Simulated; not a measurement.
A set of 12 reactions (silylene extrusion), with CCSD(T)/CBS values in kJ/mol:

```csv
reaction,ΔE
`OC[SiH](Cl)[SeH]` → `OC[SeH]` + `[SiH]Cl`,285.3
`O[SiH2]C[SiH2]Cl` → `O[SiH2]CCl` + `[SiH2]`,413.2
`OC(F)([SiH3])[SiH3]` → `OC(F)[SiH3]` + `[SiH2]`,209.9
`O[SiH2]C[SiH2]Cl` → `OC[SiH2]Cl` + `[SiH2]`,449.0
`C[Si](O)(O)Cl` → `CCl` + `O[Si]O`,326.0
`C[Si](O)(O)Cl` → CH₃OH + `O[Si]Cl`,364.1
`C[Si](O)(O)Cl` → `C[Si]Cl` + `OO`,761.6
`C[SiH2]OCN` → `COCN` + `[SiH2]`,396.0
`O[SiH2]C[SiH2]Cl` → `C[SiH2]O` + `[SiH]Cl`,208.2
`O[SiH](F)[O][GaH2]` → `[OH][GaH2]` + `O[Si]F`,281.2
`CC[SiH2]C=S` → `C=S` + `CC[SiH]`,239.6
`[CH3][AlH][SiH](F)[SiH3]` → `[CH3][AlH][SiH3]` + `F[SiH]`,191.8
```

Computed with an electronic-structure code on PBE0-D4/def2-TZVP structures; ΔE is electronic, products minus reactants. CBS: MP2 limit from def2 TZ/QZ plus the TZ coupled-cluster correction, frozen cores. This one scheme is used for every species. Functionals use def2-TZVPP. B3LYP here is the variant with VWN-RPA as its local correlation; programs differ in this. For Ga, Se outer-core shells are correlated without core-valence functions, which leaves a few kJ/mol of doubt a bond. Scalar relativity is left out up to krypton. Each species was taken in one conformer, which may not be the lowest. Close contacts that the SMILES don't draw, and that count in the energies: Ga···O 2.28 Å in `O[SiH](F)[O][GaH2]`.

Q: Give the mean, mean absolute and largest difference (level minus CCSD(T)/CBS, kJ/mol) for: PBE-D4, r2SCAN-D4, PBE0-D4, ωB97X-V, ωB97M-V, PBE, r2SCAN, B3LYP, CCSD/def2-TZVPP, MP2/def2-QZVPP, SCS-MP2/def2-QZVPP, HF/CBS(def2), MP2/CBS(def2), CCSD/CBS(def2). (An estimate is asked.)

A: The calculation gave: 
```json
{"level": "PBE-D4", "mean": "-12.1", "mean absolute": "15.7", "largest": "-51.9"}
{"level": "r2SCAN-D4", "mean": "15.9", "mean absolute": "15.9", "largest": "22.6"}
{"level": "PBE0-D4", "mean": "4.6", "mean absolute": "7.9", "largest": "18.6"}
{"level": "ωB97X-V", "mean": "4.7", "mean absolute": "5.9", "largest": "10.6"}
{"level": "ωB97M-V", "mean": "-8.1", "mean absolute": "8.1", "largest": "-14.7"}
{"level": "PBE", "mean": "-22.2", "mean absolute": "22.6", "largest": "-61.2"}
{"level": "r2SCAN", "mean": "13.2", "mean absolute": "13.2", "largest": "20.2"}
{"level": "B3LYP", "mean": "-27.9", "mean absolute": "27.9", "largest": "-40.4"}
{"level": "CCSD/def2-TZVPP", "mean": "-9.7", "mean absolute": "9.7", "largest": "-15.2"}
{"level": "MP2/def2-QZVPP", "mean": "19.6", "mean absolute": "19.6", "largest": "36.3"}
{"level": "SCS-MP2/def2-QZVPP", "mean": "5.5", "mean absolute": "5.8", "largest": "15.6"}
{"level": "HF/CBS(def2)", "mean": "-12.5", "mean absolute": "16.9", "largest": "-33.3"}
{"level": "MP2/CBS(def2)", "mean": "22.6", "mean absolute": "22.6", "largest": "40.0"}
{"level": "CCSD/CBS(def2)", "mean": "-2.0", "mean absolute": "3.0", "largest": "-7.2"}
```

The largest T1 diagnostic in the set is 0.016, for `C=S` (customary mark 0.02).

CCSD(T)/CBS is a level of theory with its own doubt, and the functionals carry their triple-zeta basis error, so these figures describe this set and don't rank the functionals.

Wall times of runs on species here (3 to 14 atoms): PBE-D4/def2-TZVPP single point (28 runs), 0.3 to 4.2 s each on 2 to 4 threads; r2SCAN-D4/def2-TZVPP single point (28 runs), 0.55 to 7.5 s each on 2 to 4 threads; wB97X-V/def2-TZVPP single point (28 runs), 0.7 to 11 s each on 2 to 4 threads; CCSD(T)/def2-QZVPP single point (13 runs), 2.1 s to 2.1 min each on 2 threads, plus one NVIDIA H100 GPU for 4 of the runs; MP2/def2-QZVPP single point (15 runs), 7 to 41 s each on 2 to 4 threads; PBE0-D4/def2-TZVP vibrational analysis (26 runs), 0.9 s to 4.1 min each on 2 to 4 threads. They ran on various AMD EPYC, Arm Neoverse and Intel Xeon processors (where recorded). Some hosts and some GPUs were shared, and the program was a development build.
